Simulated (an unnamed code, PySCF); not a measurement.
Ga(H)(F)2(HOMe) (CH5F2GaO), SMILES CO.[F][GaH][F] (of its parts, which are bonded in the computed structure), neutral, multiplicity 1. Atoms are numbered in the order given.

```xyz
10

Ga     0.3309    -0.4683     0.1837
H      1.1878    -1.6577    -0.3059
F      1.0388     0.9146     1.0536
F     -1.3715    -0.6605     0.6162
C     -1.3517     1.1297    -1.7966
O     -0.0267     0.9261    -1.3020
H     -2.0797     1.1496    -0.9739
H     -1.5814     0.2838    -2.4555
H     -1.3865     2.0588    -2.3824
H      0.2725     1.6920    -0.7820
```
Charge 0, spin multiplicity 1.

Geometry optimised at PBE0-D3(BJ)/def2-SVP. The structure was generated by enumeration; whether it is a known compound was not checked.

Two levels are set side by side: PBE-D3(BJ)/def2-SVP (unnamed code) and PBE0-D3(BJ)/def2-SVP (unnamed code). Each level has its own optimised geometry; the coordinates shown are those of the second. Frequencies come from the Hessian of PySCF at each geometry. Differences are taken from unrounded values.

```tsv
quantity	PBE0-D3(BJ)
mean bond length (Å)	1.429
bond Ga1–F3 (Å)	1.781
bond Ga1–F4 (Å)	1.767
bond Ga1–O6 (Å)	2.069
bond C5–O6 (Å)	1.429
bond Ga1–H2 (Å)	1.546
bond C5–H7 (Å)	1.099
bond C5–H8 (Å)	1.097
bond C5–H9 (Å)	1.099
bond O6–H10 (Å)	0.973
highest harmonic wavenumber (cm⁻¹)	3751
mean harmonic wavenumber (cm⁻¹)	1205
zero-point energy (kcal/mol)	41.35
```

### Question
What does PBE-D3(BJ) give, and how far is it from PBE0-D3(BJ)? (Estimate from the structure and the level; the computed values follow.)

### Answer

| quantity | PBE-D3(BJ) | PBE-D3(BJ) minus PBE0-D3(BJ) |
|---|---|---|
| mean bond length (Å) | 1.445 | 0.016 |
| bond Ga1–F3 (Å) | 1.806 | 0.025 |
| bond Ga1–F4 (Å) | 1.784 | 0.017 |
| bond Ga1–O6 (Å) | 2.103 | 0.034 |
| bond C5–O6 (Å) | 1.445 | 0.016 |
| bond Ga1–H2 (Å) | 1.554 | 0.009 |
| bond C5–H7 (Å) | 1.108 | 0.009 |
| bond C5–H8 (Å) | 1.105 | 0.009 |
| bond C5–H9 (Å) | 1.107 | 0.009 |
| bond O6–H10 (Å) | 0.989 | 0.016 |
| highest harmonic wavenumber (cm⁻¹) | 3509 | -242 |
| mean harmonic wavenumber (cm⁻¹) | 1161 | -44 |
| zero-point energy (kcal/mol) | 39.83 | -1.52 |

Exact exchange shortens and stiffens bonds; PBE has none. Differences between two approximate levels are no errors against the true value.
